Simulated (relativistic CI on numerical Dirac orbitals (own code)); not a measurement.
## Line list: Electric-dipole lines, Fm³⁹⁺

These numbers are calculated, not measured: Dirac-Coulomb-Breit CI, separate exchange-only KLI orbitals for each configuration, model QED, unscaled Slater integrals (own radial code, finite nucleus).

Configurations in the expansion (outside the closed core [Kr]): 4d10 4f14 5s, 4d10 4f14 5p, 4d10 4f14 5d, 4d10 4f13 5s2, 4d10 4f14 5f, 4d10 4f12 5s 5p2, 4d10 4f14 5g, 4d10 4f13 5s 5p, 4d10 4f13 5p2, 4d10 4f12 5s2 5p, 4d10 4f12 5s 5d2, 4d10 4f13 5p 5d, 4d10 4f13 5s 5d, 4d10 4f14 6s, 4d10 4f12 5s2 5d, 4d9 4f14 5s2. Levels of other configurations are missing.

```
λ vac (Å)                         Lower                          Upper   A (s⁻¹)        gf  Branching (%)
   29.047     4d10 4f13 5s2 2F°_7/2 [4]      4d9 4f14 5s2 2D_5/2 [122]  4.67e+12  3.54e+00           95.7
   45.844    4d10 4f13 5s 5p 4D_7/2 [6]   4d10 4f13 5s 5d 4F°_7/2 [58]  1.30e+12  3.29e+00           65.2
   46.083    4d10 4f13 5s 5p 4D_7/2 [6]   4d10 4f13 5s 5d 2H°_9/2 [57]  1.02e+12  3.25e+00           52.1
   46.353    4d10 4f13 5s 5p 2G_7/2 [7]   4d10 4f13 5s 5d 4G°_9/2 [64]  1.04e+12  3.34e+00           47.9
   46.412    4d10 4f13 5p2 2F°_7/2 [16]   4d10 4f13 5p 5d 2F_7/2 [137]  2.63e+12  6.80e+00           94.7
   46.745   4d10 4f13 5s 5p 2G_7/2 [12]   4d10 4f13 5s 5d 2H°_9/2 [79]  2.08e+12  6.81e+00           97.5
   46.756    4d10 4f13 5p2 2F°_7/2 [16]   4d10 4f13 5p 5d 2G_9/2 [136]  2.45e+12  8.02e+00           94.2
   46.786    4d10 4f13 5s 5p 2G_9/2 [8]  4d10 4f13 5s 5d 4H°_11/2 [60]  2.13e+12  8.40e+00           98.2
   47.489      4d10 4f14 5p 2P°_1/2 [2]       4d10 4f14 5d 2D_3/2 [10]  1.75e+12  2.37e+00           97.0
   55.762     4d10 4f13 5s2 2F°_7/2 [4]    4d10 4f13 5s 5p 2F_7/2 [25]  1.46e+12  5.44e+00           99.9
   55.792     4d10 4f13 5s2 2F°_5/2 [5]    4d10 4f13 5s 5p 2F_5/2 [33]  1.46e+12  4.09e+00           99.7
   55.903    4d10 4f13 5s 5p 4D_7/2 [6]     4d10 4f13 5p2 4F°_9/2 [36]  7.33e+11  3.43e+00           68.2
   56.274     4d10 4f13 5s2 2F°_5/2 [5]    4d10 4f13 5s 5p 2G_7/2 [32]  1.41e+12  5.35e+00           99.9
   56.365     4d10 4f13 5s2 2F°_7/2 [4]    4d10 4f13 5s 5p 2G_9/2 [24]  1.40e+12  6.68e+00          100.0
   56.530     4d10 4f13 5s2 2F°_7/2 [4]    4d10 4f13 5s 5p 2D_5/2 [23]  1.28e+12  3.68e+00           99.9
   57.094    4d10 4f13 5s 5p 2G_9/2 [8]    4d10 4f13 5p2 2H°_11/2 [38]  6.38e+11  3.74e+00           92.2
   57.530       4d10 4f14 5s 2S_1/2 [1]       4d10 4f14 5p 2P°_3/2 [3]  9.83e+11  1.95e+00          100.0
   58.210   4d10 4f13 5s 5p 2G_9/2 [24]   4d10 4f13 5p2 4G°_11/2 [126]  1.26e+12  7.71e+00           57.4
   76.967  4d10 4f13 5s 5p 4G_11/2 [18]  4d10 4f13 5s 5d 4H°_13/2 [80]  5.80e+11  7.21e+00          100.0
   79.698      4d10 4f14 5p 2P°_3/2 [3]       4d10 4f14 5d 2D_5/2 [15]  5.44e+11  3.11e+00           99.9
```

Terms are leading LS components. Brackets give the number of a level in order of energy, since labels repeat. The list gives strong lines, with weight on those to low levels, without lines whose two gauges differ by over a factor of 2.5, among the lowest 200 of 1620 levels, so that lines to higher ones, which can be the strongest, are missing. Levels whose partners in the same complex of configurations lie outside the list can be far off, and so can their lines. Rates are taken at the computed energies, electric ones in the length gauge.

At this charge energies of transitions that change n are usually good to better than 1 %, and those within a shell (Δn = 0) to a few per cent.

LS names give the leading component of a level, which can be under half, so a name can repeat, a term be missing and a line seem to break the LS rules.

The calculation behind this needed 2.1 s of wall time on one thread (processor not recorded).
